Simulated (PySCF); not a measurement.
## A parent and its derivatives

Theory: TDDFT wB97X-D/def2-SVPD, vertical, gas phase, core orbitals frozen in the response (PySCF 2.14.0, density-fitted response routines). Geometries: GFN2-xTB; one conformer of each isolated species. Triplets are in the Tamm–Dancoff approximation. 'Strongest' means the level of largest summed f among the lowest 8 singlets; it needn't be the same kind of state in each.

Parent: `C[SiH2][Si](N)(F)F`, with lowest singlet excitation energy 6.99 eV, lowest triplet energy 6.40 eV, oscillator strength of the strongest level 0.10, S1–T1 gap 0.59 eV, HOMO–LUMO gap 11.63 eV, LUMO energy 1.42 eV. Its spectrum: 6.99 eV (f 0.017); 7.40 eV (f 0.027); 7.66 eV (f 0.102); 7.87 eV (f 0.066); 8.07 eV (f 0.022).

Task: How do these changes move the values? terminal C group replaced by H (`N[Si](F)(F)[SiH3]`); N replaced by P (`C[SiH2][Si](F)(F)P`); Si replaced by C (`CC[Si](N)(F)F`); C replaced by Si (`N[Si](F)(F)[SiH2][SiH3]`).

Result: 

```tsv
change	SMILES	Δ S1 (eV)	Δ T1 (eV)	Δ f (strongest)	Δ S1−T1 (eV)	Δ gap (eV)	Δ LUMO (eV)
terminal C group replaced by H	N[Si](F)(F)[SiH3]	-0.17	-0.03	+0.08	-0.14	-0.21	-0.29
N replaced by P	C[SiH2][Si](F)(F)P	-1.07	-1.23	+0.43	+0.16	-1.32	-0.61
Si replaced by C	CC[Si](N)(F)F	+0.41	+0.71	-0.02	-0.29	+0.50	+0.46
C replaced by Si	N[Si](F)(F)[SiH2][SiH3]	-0.20	-0.24	+0.18	+0.05	-0.40	-0.40
```

S1 falls most with N replaced by P (-1.07 eV), and it rises most with Si replaced by C (+0.41 eV). S1 is simply the lowest singlet of each species and needn't be the same kind of state throughout. Over these 4 changes the shifts of S1 and of the HOMO–LUMO gap correlate with r = 0.99.

Time and hardware: 5 timed runs behind this (TDDFT wB97X-D/def2-SVPD; inputs of 10 to 13 atoms) needed 16 to 37 s of wall time each (median 33 s), on one thread of Arm Neoverse V2. The hosts were shared, so the times are rough.
